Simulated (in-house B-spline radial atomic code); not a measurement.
A calculation on Hs⁸⁺ (an excited or competing configuration): its settings, and results tabulated from the run. All numbers are computed (Dirac-Hartree-Fock, average of the jj configuration; Fermi nucleus of rms radius 5.96664 fm) with an all-electron radial atomic-structure program (B-spline basis), not measured.

In the input, a minus or plus after the letter marks the j = l - 1/2 or j = l + 1/2 subshell.

Command:
```bash
python run_scf.py task.json out
```
Settings (nuclear radius in fm, mass in u):
```
Z                108
configuration    1s2 2s2 2p6 3s2 3p6 3d10 4s2 4p6 4d10 4f-6 4f+7 5s2 5p6 5d10 5f14 6s2 6p6 8p-1
hamiltonian      dirac
method           hf
spin_polarised   False
nucleus          fermi
rms_radius       5.96664
atomic_mass      269.13365
speed_of_light   137.035999084
```

Output (hartree, bohr):
```
 radial grid: 70 intervals, B-splines of order 8, outer radius 34.9425 bohr

 iter        energy (Eh)    residual
    1      -42741.291985    3.49e+00
    2      -42776.752275    1.02e+00
    3      -42790.203446    2.69e-01
    4      -42790.994450    8.83e-02
    5      -42791.063623    2.40e-02
    6      -42791.071413    9.87e-03
    7      -42791.072938    4.32e-04
    8      -42791.072942    1.29e-04
    9      -42791.072942    2.49e-06
   10      -42791.072942    2.66e-07

 total energy                    -42791.07294
 kinetic                           58713.6152
 electron-nucleus                -115826.9880
 electron-electron                 14322.2999

 first-order corrections (not in the total)
   Gaunt                            76.8223
   retardation                      -7.8657
   frequency dependence             -2.1665
   self-energy                      71.5386
   Uehling                         -23.7378
   Wichmann-Kroll                    1.4664
   recoil                            0.0442

 orbital      occ     eigenvalue          <r>       <r^2>       <1/r>     <1/r^2>       r_max    small
 1s1/2      2.000     -6417.8576    0.0105182 0.000160047     169.802     91865.3    0.005813  1.88e-01
 2s1/2      2.000     -1293.9197    0.0431801  0.00228803     44.8607     17335.4     0.03713  4.58e-02
 2p1/2      2.000     -1255.5974    0.0339259  0.00150238     45.1495     6109.56     0.02487  4.63e-02
 2p3/2      4.000      -930.8228    0.0465695  0.00265006     27.5076     1047.32     0.03613  3.59e-02
 3s1/2      2.000      -351.0730     0.113804   0.0150098     15.8737     4215.14      0.1063  1.61e-02
 3p1/2      2.000      -333.1505     0.105715   0.0132149     15.8458     1571.08     0.09719  1.61e-02
 3p3/2      4.000      -254.6408     0.128139   0.0191529     11.1703     275.457       0.119  1.31e-02
 3d3/2      4.000      -227.2539      0.10962   0.0141211     11.0464     155.284     0.09039  1.29e-02
 3d5/2      6.000      -213.2380     0.115816   0.0156338     10.2962     130.446     0.09584  1.22e-02
 4s1/2      2.000      -103.8939     0.244112   0.0674749     6.77855     1213.61      0.2353  6.19e-03
 4p1/2      2.000       -95.3290     0.240119   0.0658538       6.687     451.429        0.23  6.10e-03
 4p3/2      4.000       -72.8987     0.280417   0.0894313     5.12747     82.1677      0.2695  5.00e-03
 4d3/2      4.000       -59.6323     0.272346   0.0854627     4.95321     45.1751      0.2557  4.76e-03
 4d5/2      6.000       -55.7366     0.283545   0.0923985     4.68236     38.0587      0.2663  4.50e-03
 4f5/2      6.000       -38.4287     0.262935   0.0797657     4.45961     23.8179      0.2189  4.14e-03
 4f7/2      7.000       -37.2929      0.27001   0.0842913        4.34     22.4663      0.2238  4.00e-03
 5s1/2      2.000       -30.0481     0.488147    0.266567     3.09874     349.494      0.4712  2.25e-03
 5p1/2      2.000       -26.2326     0.498315    0.279066     2.99262     125.993      0.4771  2.14e-03
 5p3/2      4.000       -20.0007     0.577863    0.374731     2.40046     23.2551      0.5515  1.71e-03
 5d3/2      4.000       -14.3549     0.616482    0.430638     2.19243     11.7915      0.5734  1.47e-03
 5d5/2      6.000       -13.4130     0.641685      0.4662     2.08301     9.91677      0.5957  1.38e-03
 5f5/2      6.000        -6.7180     0.751411    0.653889     1.71932     4.91306      0.6484  9.81e-04
 5f7/2      8.000        -6.5195      0.76749    0.683853     1.69315     4.77363      0.6635  9.71e-04
 6s1/2      2.000        -8.7918      1.00286     1.11857     1.38518     85.5818      0.9465  6.63e-04
 6p1/2      2.000        -7.3278      1.06144     1.25613     1.29768     29.2182      0.9938  5.99e-04
 6p3/2      4.000        -5.9135      1.24482     1.72126     1.05284     5.21518       1.165  4.40e-04
 8p1/2      1.000        -1.8477      3.62364     14.5339    0.366195     3.01073       3.735  8.35e-05
```

Run time, properties included: 2.4 s on 1 thread of Arm Neoverse N1, with other jobs on the host.

For the Dirac Hamiltonian the kinetic term is c α·p + (β - 1)c².
